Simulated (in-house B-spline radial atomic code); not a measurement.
Ionisation energies along the 55-electron series, configuration [Kr] 4d10 4f9, as differences of self-consistent energies. NIST's values go from ground level to ground level; the uncertainty of those that are theory runs from under 0.1 % in few-electron ions to several per cent in heavy many-electron ones. Computed with a B-spline radial code for spherical atoms: non-relativistic Hartree-Fock, average of the configuration, point nuclei.

For ions that NIST doesn't list, the configuration is carried over from the isoelectronic series.

This level leaves out relativity, spin-orbit splitting included, which matters for heavy ions.

```csv
ion,configuration after,ionisation energy (eV),IE/(q+1)² (eV),-ε less Coulomb ΔSCF (eV),tabulated value (eV),computed minus tabulated (eV)
Md46+,[Kr] 4d10 4f8,2428.0,1.0991,3.6073,2290,138
No47+,[Kr] 4d10 4f8,?,?,?,?,?
Lr48+,[Kr] 4d10 4f8,2620.5,1.0914,3.6199,2470,151
Rf49+,[Kr] 4d10 4f8,2719.4,1.0877,3.6259,-,-
Db50+,[Kr] 4d10 4f8,2819.9,1.0842,3.6318,-,-
Sg51+,[Kr] 4d10 4f8,2922.2,1.0807,3.6375,-,-
Bh52+,[Kr] 4d10 4f8,?,?,?,-,-
Hs53+,[Kr] 4d10 4f8,3131.9,1.0741,3.6485,-,-
Mt54+,[Kr] 4d10 4f8,3239.4,1.0709,3.6538,-,-
Ds55+,[Kr] 4d10 4f8,3348.6,1.0678,3.6589,-,-
Rg56+,[Kr] 4d10 4f8,3459.4,1.0648,3.6639,-,-
Cn57+,[Kr] 4d10 4f8,3572.0,1.0618,3.6688,-,-
Fl59+,[Kr] 4d10 4f8,?,?,?,-,-
Mc60+,[Kr] 4d10 4f8,3920.1,1.0535,3.6827,-,-
Lv61+,[Kr] 4d10 4f8,4039.6,1.0509,3.6872,-,-
Ts62+,[Kr] 4d10 4f8,4160.8,1.0483,3.6915,-,-
Og63+,[Kr] 4d10 4f8,4283.7,1.0458,3.6957,-,-
```

(1) Fill in the row of No47+.

(2) Fill in the row of Bh52+.

(3) Fill in the row of Fl59+.

## Answers

(1) ionisation energy (eV): 2523.4; IE/(q+1)² (eV): 1.0952; -ε less Coulomb ΔSCF (eV): 3.6137; tabulated value (eV): 2380; computed minus tabulated (eV): 143.

(2) ionisation energy (eV): 3026.2; IE/(q+1)² (eV): 1.0773; -ε less Coulomb ΔSCF (eV): 3.6431.

(3) ionisation energy (eV): 3802.4; IE/(q+1)² (eV): 1.0562; -ε less Coulomb ΔSCF (eV): 3.6782.

Cost: 34 timed runs behind this took 0.05 to 0.26 s of wall time each (median 0.08 s), on one thread (processor not recorded).
